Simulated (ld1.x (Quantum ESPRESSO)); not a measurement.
# Pseudopotential generation for Co (Z = 27): ultrasoft, LDA (PZ), fully relativistic.

ld1.x (Quantum ESPRESSO) 7.5 was run on this input:

```
&input
   title='Co', zed=27., rel=2, dft='PZ', iswitch=3,
   config='[Ar] 3d7 4s1.75 4p0 4f-2', rel_dist='average',
   nld=7, rlderiv=1.70, eminld=-10.0, emaxld=5.0, deld=0.04
 /
 &inputp
   pseudotype=3, tm=.true., lloc=-1, rcloc=1.05,
   nlcc=.false.,
   which_augfun='PSQ', rmatch_augfun=0.55,
   file_pseudopw='Co.UPF', file_wfcaegen='ae.wfc', file_wfcncgen='nc.wfc', file_beta='beta', file_chi='chi', file_wfcusgen='us.wfc'
 /
8
3S  1  0   2.00   0.00  1.40  1.55  0.0
4S  2  0   1.75   0.00  1.40  1.55  0.0
3P  2  1   6.00   0.00  1.15  1.30  0.0
4P  3  1   0.00   0.00  1.15  1.30  0.0
3D  3  2   7.00   0.00  0.70  0.80  0.0
3D  3  2   0.00   0.65  0.70  0.80  0.0
4F  4  3  -2.00   0.10  1.25  1.45  0.0
4F  4  3  -2.00   1.30  1.25  1.45  0.0
 &test
   configts(1)='3s2 3p6 3d7 4s1.75 4p0'
 /
```

Command:

```bash
ld1.x < Co.in > Co.out
```

Resulting log (shortened: banner, matrices, multipoles, cross overlaps and the repeated all-electron block are left out):

```
[... start of the log left out ...]

     Wfc 3P LC norm =  0.99965731 SC norm =  0.00034245 missing  0.00000024

     Wfc 3P LC norm =  0.99966394 SC norm =  0.00033516 missing  0.00000090

     Wfc 4P LC norm =  0.99998182 SC norm =  0.00001633 missing  0.00000185

     Wfc 4P LC norm =  0.99998224 SC norm =  0.00001264 missing  0.00000512

     Wfc 3D LC norm =  0.99978506 SC norm =  0.00021491 missing  0.00000003

     Wfc 3D LC norm =  0.99978700 SC norm =  0.00020745 missing  0.00000554
      Wfc-us  3S rcutus= 1.536  Estimated cut-off energy=    23.88 Ry
      Wfc-us  4S rcutus= 1.536  Estimated cut-off energy=    49.39 Ry
      Wfc-us  3P rcutus= 1.289  Estimated cut-off energy=    50.36 Ry
      Wfc-us  3P rcutus= 1.289  Estimated cut-off energy=    50.26 Ry
      Wfc-us  4P rcutus= 1.289  Estimated cut-off energy=    93.23 Ry
      Wfc-us  4P rcutus= 1.289  Estimated cut-off energy=    92.63 Ry
      Wfc-us  3D rcutus= 0.802  Estimated cut-off energy=   174.46 Ry
      Wfc-us  3D rcutus= 0.802  Estimated cut-off energy=   174.41 Ry
      Wfc-us  3D rcutus= 0.802  Estimated cut-off energy=   178.65 Ry
      Wfc-us  3D rcutus= 0.802  Estimated cut-off energy=   178.53 Ry
      Wfc-us  4F rcutus= 1.461  Estimated cut-off energy=    65.15 Ry
      Wfc-us  4F rcutus= 1.461  Estimated cut-off energy=    65.15 Ry
      Wfc-us  4F rcutus= 1.461  Estimated cut-off energy=    66.03 Ry
      Wfc-us  4F rcutus= 1.461  Estimated cut-off energy=    66.03 Ry

     Q pseudized with Bessel functions
     Expected ecutrho=    1655.3537 due to l1=  3   l2=  3

 %%%%%%%%%%%%%%%%%%%%%%%%%%%%%%%%%%%%%%%%%%%%%%%%%%%%%%%%%%%%%%%%%%%%%%%%%%%%%%
     Error in routine chargeps (1):
     negative rho
 %%%%%%%%%%%%%%%%%%%%%%%%%%%%%%%%%%%%%%%%%%%%%%%%%%%%%%%%%%%%%%%%%%%%%%%%%%%%%%

     stopping ...
```

The run stopped because the spherical valence density built from the smooth waves and the augmentation charge turned negative at some radius.

The run took about 0.18 s on one core of a shared server CPU.
